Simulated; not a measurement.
All-electron atom: Mo3+ in [Kr] 4d3.

Method: Dirac Kohn-Sham, LDA (Slater exchange, Perdew-Wang correlation), spin-unpolarised, spherical densities, finite nucleus; open shells fill j = l - 1/2 first; Fermi nuclear charge, rms radius 4.4091 fm; computed with a radial shooting solver on a logarithmic mesh with Libxc functionals.

Energy parts (eV):
part                       energy
total                 -110019.218
kinetic                114049.199
electron-nucleus      -264680.287
Hartree                 43835.453
exchange-correlation    -3223.584

Orbitals (lengths in bohr, moments of r in powers of bohr):
orbital,occ.,eigenvalue (eV),<r^4>,small-component weight
1s1/2,2,-19817.64,7.235e-06,2.34e-02
2s1/2,2,-2827.346,0.001339,4.80e-03
2p1/2,2,-2605.496,0.0008880,4.81e-03
2p3/2,4,-2499.120,0.0009941,4.65e-03
3s1/2,2,-507.7958,0.06937,1.28e-03
3p1/2,2,-423.3181,0.07171,1.23e-03
3p3/2,4,-405.7783,0.07883,1.18e-03
3d3/2,4,-255.8416,0.08214,1.07e-03
3d5/2,6,-252.5162,0.08469,1.06e-03
4s1/2,2,-96.2378,2.783,2.98e-04
4p1/2,2,-71.8189,4.124,2.53e-04
4p3/2,4,-69.1934,4.531,2.43e-04
4d3/2,3,-33.2123,15.87,1.44e-04
4d5/2,0,-32.9232,16.33,1.42e-04
5s1/2,0,-26.8896,91.39,6.46e-05
5p1/2,0,-20.9897,157.6,5.21e-05
5p3/2,0,-20.5616,168.9,5.08e-05

The highest occupied level is 4d3/2 at -33.212 eV. The electron density at the nucleus is 9.046e+04 e/bohr^3. The density falls to 0.001 e/bohr^3 at r = 3.29 bohr.

Time and hardware: the run behind this took 0.15 s of wall time on one thread (processor not recorded).
